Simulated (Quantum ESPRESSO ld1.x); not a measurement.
The francium ion Fr3+, configuration [Hg] 6p4 (the NIST ground configuration). Method: Dirac Kohn-Sham, PW86 exchange with PBE correlation, spin-unpolarised, spherical densities, point nucleus; open shells fill j = l - 1/2 first; computed with ld1.x of Quantum ESPRESSO 7.5.

Radial electron density D(r) = 4 pi r^2 rho(r):

r (bohr),D(r) (e/bohr)
0.002974,65.94
0.003998,87.10
0.005375,108.4
0.007227,124.9
0.009717,131.3
0.01317,125.6
0.0177,116.4
0.0238,120.1
0.032,143.8
0.04303,165.3
0.05831,153.6
0.0784,132.8
0.1054,148.7
0.1417,153.8
0.1921,106.2
0.2582,99.07
0.3472,108.2
0.4668,65.09
0.6276,35.96
0.8505,28.31
1.143,15.89
1.537,7.905
2.067,4.061
2.779,1.305
3.766,0.1702
5.064,0.007615

D(r) has 4 maxima, at r = 0.00972, 0.0455, 0.127, 0.320 bohr, and minima at 0.0195, 0.0810, 0.227 bohr, inside which lie 2.04, 11.00, 30.06 electrons.

Cost: the run behind this took 1.4 s of wall time on one thread (processor not recorded).
